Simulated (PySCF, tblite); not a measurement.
Isomers of C4H11NSi2, one GFN2-xTB conformer each. Single-point energies are computed at PBE0/pcSseg-1 (PySCF, gas phase, no added dispersion term), electronic only.

Task: Rank them by PBE0/pcSseg-1 energy, lowest first (kJ/mol).
A. `[H]/[N:4]=[CH:3]/[C:2]([CH3:1])=[CH:5]\[SiH2:6][SiH3:7]` with C1–C2–C3–N4 180°, C2–C5–Si6–Si7 -179°
B. `[CH3:1][CH2:2][Si@H:3]([SiH3:4])[CH2:5][C:6]#[N:7]` with C1–C2–Si3–Si4 -58°, C2–Si3–C5–C6 65°
C. `[N:1]#[C:2][CH2:3][C@H:4]([SiH3:5])[CH2:6][SiH3:7]` with C2–C3–C4–Si5 64°, C3–C4–C6–Si7 -170°

Result: B (0.0), C (66.3), A (101.4).

As drawn, the lowest has a C≡N group, which the highest lacks; the highest has a C=N bond, an N–H bond and a C=C bond outside aromatic rings, which the lowest lacks. GFN2-xTB itself gives, in the same order: 32.2, 0.0, 73.7. GFN2-xTB puts N#CC[C@H]([SiH3])C[SiH3] lowest instead; measured from each level's own lowest isomer, the values differ by up to 66.3 kJ/mol (N#CC[C@H]([SiH3])C[SiH3]: 0.0 against 66.3).

Task: Which frontier levels, dipoles and rotational constants go with these structures?

Result: 
```csv
SMILES,"HOMO (eV, PBE0/pcSseg-1)",LUMO (eV),dipole (D),"A, B, C (MHz)"
CC[Si@H]([SiH3])CC#N,-8.52,-0.24,3.83,"1805, 1241, 942.1"
N#CC[C@H]([SiH3])C[SiH3],-8.71,0.05,3.58,"2397, 1047, 865.0"
[H]/N=C/C(C)=C\[SiH2][SiH3],-7.04,-1.72,4.28,"3351, 894.3, 720.6"
```

Task: What happens when harmonic zero-point energies from GFN2-xTB frequencies are added?

Result: 
```json
{"SMILES": "CC[Si@H]([SiH3])CC#N", "ZPE (kJ/mol)": "348.3", "electronic (kJ/mol)": "0.0", "with ZPE (kJ/mol)": "0.0"}
{"SMILES": "N#CC[C@H]([SiH3])C[SiH3]", "ZPE (kJ/mol)": "338.5", "electronic (kJ/mol)": "66.3", "with ZPE (kJ/mol)": "56.5"}
{"SMILES": "[H]/N=C/C(C)=C\\[SiH2][SiH3]", "ZPE (kJ/mol)": "341.2", "electronic (kJ/mol)": "101.4", "with ZPE (kJ/mol)": "94.3"}
```

The zero-point energies span 9.8 kJ/mol. The order is unchanged.

Wall time of the runs with 18 atoms in the input: PBE0/pcSseg-1 NMR shielding in PySCF (3 runs), 31 to 57 s each. They ran on one thread of Arm Neoverse N1 or Arm Neoverse V1. The hosts were shared with other jobs, which can slow a run.
